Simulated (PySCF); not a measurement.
Spectrum to structure. Theory: TDDFT PBE0/def2-SVPD, vertical, gas phase, core orbitals frozen in the response in PySCF. Geometries: GFN2-xTB, one conformer each.

```json
{"state": "S1", "λ (nm)": "201.8", "f": "0.054"}
{"state": "S2", "λ (nm)": "190.3", "f": "0.036"}
{"state": "S3", "λ (nm)": "186.3", "f": "0.054"}
{"state": "S4", "λ (nm)": "181.7", "f": "0.0060"}
{"state": "S5", "λ (nm)": "179.1", "f": "0.036"}
{"state": "S6", "λ (nm)": "168.2", "f": "0.0084"}
{"state": "S7", "λ (nm)": "165.5", "f": "0.0040"}
{"state": "S8", "λ (nm)": "163.9", "f": "0.011"}
```

Triplets computed (Tamm–Dancoff): 5.86, 6.33, 6.53 eV.

Task: Which structure fits? All have the formula C5H12N2.
A. `CCN(N)C1CC1`
B. `C/N=C\[C@@H](C)NC`
C. `N(NC1CC1)CC`

Result: A. Its S1, at 6.14 eV, is the highest among the candidates; the nearest of the others has S1 at 5.59 eV. S1 is HOMO→LUMO (91%). Löwdin shares by element: HOMO nitrogen 67%, carbon 14% or more (atoms not listed hold the other 20%); LUMO hydrogen 36% or more, carbon 12% or more (atoms not listed hold the other 52%). At the same level the other candidates give, for their lowest levels:
- `CCNNC1CC1`: 222 nm (f 0.014); 198 nm (f 0.017); 194 nm (f 0.008); 191 nm (f 0.024); 189 nm (f 0.002); T1 5.35 eV; HOMO -6.14, LUMO 0.70 eV
- `C/N=C\[C@@H](C)NC`: 261 nm (f 0.001); 218 nm (f 0.001); 206 nm (f 0.002); 192 nm (f 0.006); 181 nm (f 0.023); T1 4.00 eV; HOMO -6.50, LUMO 0.04 eV

The values belong to the conformer `[CH3:1][CH2:2][N:3]([NH2:4])[CH:5]1[CH2:6][CH2:7]1`: C1–C2–N3–N4 163°, C2–N3–C5–C6 94°, H–N4–N3–C2 78°, H–N4–N3–C2 -163°.

Timing: 3 timed runs behind this (TDDFT PBE0/def2-SVPD; inputs of 19 atoms) needed 47 to 50 s of wall time each, on one thread of Arm Neoverse V1 or Arm Neoverse V2 (where recorded). Some hosts were shared with other jobs.
